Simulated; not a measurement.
`C#C[Se]BF` + `CCF` → `CC(F)BF` + `C#C[SeH]`  (formal exchange of groups at a B–Se bond)

Program: an electronic-structure code. Geometries: PBE0-D4/def2-TZVP. ΔE: electronic, gas phase. CBS: MP2 limit from def2 TZ/QZ plus the TZ coupled-cluster correction, frozen cores. DFT in def2-TZVPP. For Se outer-core shells are correlated without core-valence functions, which leaves a few kJ/mol of doubt a bond. Scalar relativity is left out up to krypton. One conformer a species, not always the lowest.

`C#C[Se]BF`:

```xyz
7

C    -1.905   -0.860   -0.613
C    -0.883   -0.250   -0.783
Se    0.644    0.688   -1.132
B     1.484    0.628    0.617
F     0.928    0.021    1.639
H    -2.808   -1.401   -0.451
H     2.540    1.174    0.723
```

`CCF`:

```xyz
8

C     0.525    0.396    0.400
C    -0.448   -0.421   -0.403
F    -1.728    0.096   -0.271
H     1.532   -0.015    0.292
H     0.260    0.384    1.458
H     0.538    1.432    0.055
H    -0.479   -1.461   -0.062
H    -0.200   -0.411   -1.469
```

`CC(F)BF`:

Cartesian coordinates in Å:
```
C -0.112 1.013 -0.604
C 0.246 0.080 0.538
F -0.409 0.502 1.696
B -0.096 -1.425 0.234
F 0.518 -1.998 -0.789
H 0.155 2.040 -0.351
H -1.182 0.979 -0.819
H 0.431 0.724 -1.507
H 1.325 0.163 0.739
H -0.876 -2.078 0.864
```

`C#C[SeH]`:

```xyz
5

C    -1.165   -0.259    0.528
C    -0.204    0.035   -0.134
Se    1.158    0.513   -1.247
H    -2.009   -0.521    1.122
H     2.221    0.232   -0.268
```

```
    species  PBE-D4 energy (Eh)
`C#C[Se]BF`         -2603.14336
      `CCF`          -178.92867
  `CC(F)BF`          -303.58851
 `C#C[SeH]`         -2478.45254
```

(1) Work out ΔE.

Largest T1 diagnostic among the species: 0.013.

Results:

(1) ΔE = (-303.58851) + (-2478.45254) − (-2603.14336) − (-178.92867) = 0.03098 Eh = +81.3 kJ/mol. CCSD(T)/CBS gives +79.0 kJ/mol.

In def2-TZVPP, CCSD(T) changes the Hartree–Fock value by +7.2 kJ/mol (the triples alone add +2.5 kJ/mol) and MP2 changes it by +13.3 kJ/mol.

Wall times of runs on species here (5 to 10 atoms): PBE-D4/def2-TZVPP single point (4 runs), 1.4 to 3.3 s each on 2 to 4 threads; PBE0-D4/def2-TZVPP single point (4 runs), 1.5 to 3.9 s each on 2 to 4 threads; PBE0-D4/def2-TZVP relaxation (4 runs), 9 to 41 s each on 2 to 4 threads; PBE0-D4/def2-TZVP vibrational analysis (3 runs), 30 s to 2.8 min each on 2 threads; CCSD(T)/def2-TZVPP single point (4 runs), 9.5 s to 1.8 min each on 2 to 4 threads. They ran on various AMD EPYC, Arm Neoverse and Intel Xeon processors (where recorded). Some hosts were shared with other jobs. The program was a development build.
